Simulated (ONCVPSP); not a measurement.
# What the settings do to the ONCV potential of U (Z = 92)

Base potential:

* Element: U
* Generator: ONCVPSP 4.0.1
* Type: optimised norm-conserving Vanderbilt (ONCV)
* Functional: PBE
* Relativity: scalar-relativistic
* Frozen core: [Xe] 4f14 5d10
* Valence charge: 14
* Reference configuration: 5f3 6s2 6p6 6d1 7s2
* Partial waves: 6s+7s: rc 2.80 bohr, ncon 3, nbas 8, qcut 4.5 1/bohr, 2 projectors; 6p: rc 2.10 bohr, ncon 4, nbas 9, qcut 4.2 1/bohr, 2 projectors, debl 3.2 Ha; 6d: rc 4.00 bohr, ncon 3, nbas 8, qcut 4 1/bohr, 1 projector; 5f: rc 1.80 bohr, ncon 3, nbas 8, qcut 8.7 1/bohr, 2 projectors, debl 1.6 Ha
* Local potential: polynomial inside 1.20 bohr (lpopt 3, dvloc0 0 Ha)
* Core correction: none

All-electron outer shells of the reference configuration (PBE, scalar-relativistic, ld1.x):

```json
{"shell": "5d", "level (eV)": "-98.98", "outermost node (bohr)": "0.43", "outermost maximum (bohr)": "0.80"}
{"shell": "6s", "level (eV)": "-47.86", "outermost node (bohr)": "0.78", "outermost maximum (bohr)": "1.35"}
{"shell": "6p", "level (eV)": "-23.24", "outermost node (bohr)": "0.89", "outermost maximum (bohr)": "1.61"}
{"shell": "7s", "level (eV)": "-4.23", "outermost node (bohr)": "1.75", "outermost maximum (bohr)": "3.50"}
{"shell": "5f", "level (eV)": "-3.34", "outermost node (bohr)": "0.44", "outermost maximum (bohr)": "1.05"}
{"shell": "6d", "level (eV)": "-2.33", "outermost node (bohr)": "1.07", "outermost maximum (bohr)": "2.41"}
```

Cutoffs, loose and tight: the cutoffs (Ha) at which the residual kinetic energy of the hardest occupied pseudo-wave falls to 1 and 0.1 mHa per electron. They do not see the model core or the augmentation charge, which bear on the density cutoff. Test errors are all-electron minus pseudo excitation energies from the reference, over the configurations 5f3 6s2 6p6 6d1 7s1; 5f3 6s2 6p6 6d1 7s0; 5f3 6s2 6p6 6d0 7s0; 5f3 6s2 6p5 6d1 7s2. A dash means not determined; rows that change the core or the reference have their own tests. The largest error is taken over the tests solved by every variant that gives reliable tests at all: 5f3 6s2 6p5 6d1 7s2; 5f3 6s2 6p6 6d1 7s0; 5f3 6s2 6p6 6d1 7s1.

A true bound ghost makes a file unfit for plane-wave use even where its test errors are small: the radial tests pick states by their node count and pass the ghost by.

```
      change    outcome  cutoff, loose  cutoff, tight  bound ghosts  GHOST(+) flags above zero  largest test error (meV)
        base  generated          31 Ha          56 Ha             s                       p, d                       -41
 f: qcut 5.2  generated              –              –             s                       p, d                       -45
 f: qcut 6.8  generated          45 Ha         116 Ha             s                       p, d                       -41
 f: qcut 7.9  generated          28 Ha          56 Ha             s                       p, d                       -41
f: qcut 10.1  generated          37 Ha          56 Ha             s                       p, d                       -41
```

Q: What comes out with this change to the base: f: qcut 9.3?

A: outcome: generated; cutoff, loose: 33 Ha; cutoff, tight: 56 Ha; bound ghosts: s; GHOST(+) flags above zero: p, d; largest test error (meV): -41.

Q: What comes out with this change to the base: f: qcut 11.6?

A: outcome: generated; cutoff, loose: 42 Ha; cutoff, tight: 56 Ha; bound ghosts: s; GHOST(+) flags above zero: p, d; largest test error (meV): -41.

Q: What comes out with this change to the base: f: qcut 12.5?

A: outcome: generated; cutoff, loose: 43 Ha; cutoff, tight: 56 Ha; bound ghosts: s; GHOST(+) flags above zero: p, d; largest test error (meV): -41.

Reading the sweep of the qcut of the f channel (base included, trends over the rows without a ghost): Bound ghosts are found at 5.2, 6.8, 7.9, 8.7, 9.3, 10.1, 11.6, 12.5 1/bohr. Every judged row has one, so this setting neither creates nor removes them.

Run times: 7 timed runs behind this took 5.3 to 5.5 s of wall time each (median 5.4 s), on one thread (processor not recorded).
